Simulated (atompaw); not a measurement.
# Pseudopotential generation for Ga (Z = 31): PAW (atompaw), PBE, non-relativistic.

gallium, PAW, made with atompaw 4.2.0.5 (PBE, non-relativistic). Core [Ar] 3d10, reference 4s2 4p1. Waves: 4s (bound): rc 2.70 bohr; 4s channel at 3.65 Ry: rc 2.70 bohr; 4p (bound): rc 2.70 bohr; 4p channel at 1.4 Ry: rc 2.70 bohr. Local part: vpsmatchnc scheme with l = 2 at -0.5 Ry, radius 2.15 bohr. Core correction: smooth core density matched at 1.90 bohr. Augmentation charge: sinc compensation charge, radius 2.30 bohr; PAW radius 2.70 bohr; waves and projectors: custom rrkj gramschmidtortho.

All-electron outer shells of the reference configuration (PBE, non-relativistic, ld1.x):

```tsv
shell	level (eV)	outermost node (bohr)	outermost maximum (bohr)
3d	-19.77	–	0.53
4s	-8.71	0.82	1.92
4p	-2.62	0.87	2.56
```

(1) Does this generation succeed?

Answers

(1) No. atompaw 4.2.0.5 stopped with "atompaw: The overlap operator has at least one negative eigenvalue!": the overlap operator built from these waves and projectors is not positive definite.

Cost: the atompaw run behind this lasted 4.4 s of wall time on one thread (processor not recorded).
